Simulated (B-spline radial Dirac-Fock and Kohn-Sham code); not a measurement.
# How the levels of bohrium move as electrons are removed

Model: ΔSCF Dirac-Fock with Breit, self-energy and vacuum polarisation, finite nucleus, configuration average. Program: an atomic code on a B-spline grid. Each ion is free and in its tabulated ground configuration. No correlation.

Reference: Bh³¹⁺, [Xe] 4f14 5d8, with L1 34713.7 eV, L2 33668.1 eV, L3 25386.1 eV, M2 9456.3 eV, N1 3443.2 eV, Kα1 (K-L3) 144385.1 eV, Kβ1 (K-M3) 162313.6 eV, Lℓ (L3-M1) 15446.5 eV. Shifts from it, in eV (a dash: the subshell is empty, belongs to an open shell averaged over j, or its hole state is left out as unreliable):

```csv
ion,configuration,L1,L2,L3,M2,N1,Kα1,Kβ1,Lℓ
Bh³²⁺,[Xe] 4f14 5d7,+52.4,+52.5,+52.3,+50.4,+47.3,+0.24,+2.66,+2.07
Bh³³⁺,[Xe] 4f14 5d6,+105.5,+105.9,+105.3,+101.5,+95.1,+0.49,+5.43,+4.23
Bh³⁴⁺,[Xe] 4f14 5d5,+159.4,+159.9,+159.1,+153.3,+143.5,+0.77,+8.32,+6.47
Bh³⁵⁺,[Xe] 4f14 5d4,+214.0,+214.8,+213.6,+205.7,+192.5,+1.06,+11.34,+8.79
Bh³⁶⁺,[Xe] 4f14 5d3,+269.4,+270.3,+268.9,+258.8,+242.0,+1.38,+14.48,+11.20
Bh³⁷⁺,[Xe] 4f14 5d2,+325.5,+326.7,+324.9,+312.6,+292.0,+1.72,+17.74,+13.70
Bh³⁸⁺,[Xe] 4f14 5d1,?,?,?,?,?,?,?,?
Bh⁶¹⁺,[Kr] 4d10,+2491.4,+2492.8,+2490.5,+2434.5,+2113.2,+11.12,+105.21,+64.62
Bh⁶²⁺,[Kr] 4d9,+2616.0,+2618.5,+2614.6,+2547.9,+2203.7,+13.57,+121.78,+76.53
Bh⁶³⁺,[Kr] 4d8,+2741.9,+2745.4,+2739.9,+2662.3,+2294.8,+16.10,+138.72,+88.70
```

Q: Give the missing shifts for Bh³⁸⁺.

A: L1 +382.4, L2 +383.8, L3 +381.6, M2 +367.0, N1 +342.5, Kα1 +2.08, Kβ1 +21.12, Lℓ +16.29 (eV).

Over this range L1 (2s) moves by +2741.9 eV and Kα1 by +16.1 eV: a line is a difference of two levels that shift in the same direction.

Values without a named source are computed, but for edge energies of neutral atoms, which are taken from tables.
